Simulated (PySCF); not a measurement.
Geometry:
```tsv
atom	x (Å)	y (Å)	z (Å)
In1	1.322	0.139	1.352
C2	0.270	0.193	3.213
H3	-0.461	1.013	3.182
H4	0.947	0.342	4.064
H5	-0.267	-0.758	3.342
C6	3.229	0.157	0.385
H7	3.315	-0.747	-0.236
H8	4.055	0.177	1.109
H9	3.296	1.042	-0.264
O10	0.081	1.467	0.060
C11	-0.773	1.157	-0.802
C12	-1.393	2.372	-1.511
F13	-0.511	2.875	-2.374
F14	-1.702	3.313	-0.631
F15	-2.496	2.058	-2.189
C16	-1.186	-0.118	-1.207
C17	-0.656	-1.297	-0.671
C18	-1.235	-2.633	-1.167
F19	-0.269	-3.524	-1.343
F20	-1.900	-2.504	-2.314
F21	-2.082	-3.109	-0.255
O22	0.226	-1.429	0.208
H23	-1.952	-0.194	-1.975
```

Geometry: PBE0-D3(BJ)/def2-SVP; GIAO shifts from PySCF 2.14.0 with density-fitted response routines, gas phase, scalar relativity only through the core potential, averaged over equivalent atoms.

At KT2/pcSseg-1 (def2-TZVP on In) (340 basis functions):
| atoms | δ (ppm) |
| --- | --- |
| C11/C17 | 172.4 |
| C12/C18 | 122.4 |
| C16 | 87.5 |
| C2/C6 | -3.1 |
| H23 | 6.05 |
| H3/H4/H5/H7/H8/H9 | 0.29 |
| O10/O22 | 336.2 |
| F13/F14/F15/F19/F20/F21 | -115.6 |

Scale: $^{13}$C (σ = 183.22 ppm), $^{1}$H (σ = 31.18 ppm) vs TMS; $^{17}$O (σ = 330.66 ppm) against H2O; CFCl3 for $^{19}$F (σ = 138.57 ppm) (reference shieldings calculated alike).

What do these become at PBE0/pcSseg-1 (def2-TZVP on In)?

## Answers


```csv
atoms,δ at PBE0/pcSseg-1 (def2-TZVP on In),change
C11/C17,186.5,+14.1
C12/C18,122.3,-0.1
C16,92.8,+5.3
C2/C6,-6.3,-3.2
H23,6.35,+0.30
H3/H4/H5/H7/H8/H9,0.21,-0.08
O10/O22,351.7,+15.5
F13/F14/F15/F19/F20/F21,-91.6,+24.0
```

Referencing at the same level of theory: TMS for $^{13}$C (σref 184.41) and $^{1}$H (σref 31.27); $^{17}$O (σref 334.56) against H2O; CFCl3 for $^{19}$F (σref 177.25).

The largest change is at F13/F14/F15/F19/F20/F21 (fluorine bonded to C). Cost: 340 basis functions. The order of the carbon signals is the same at both levels.

In is described by an effective core potential, so it has no shielding of its own here; spin–orbit effects on the atoms bonded to it, which can be large, are absent, and the values of these neighbours are rough. The averaged F atoms aren't alike in the static structure (σ from 243 to 261 ppm); the average presumes fast exchange among these sites. Unscaled 19F shifts against computed CFCl3 carry errors that often reach 10 to 50 ppm. Unscaled 17O shifts of doubly bonded oxygen tend to come out too high, by tens of ppm or more. Experimental scales use liquid or dissolved standards, which lie at an offset from isolated H2O (liquid H2O: subtract about 36 ppm).

Wall-clock times with 23 atoms in the input: KT2/pcSseg-1 In:def2-TZVP NMR shielding, 52 s; PBE0/pcSseg-1 In:def2-TZVP NMR shielding, 62 s. They ran on 2 threads of AMD EPYC 9R45. This isn't a like-for-like benchmark. The hosts were shared, so the times are rough.
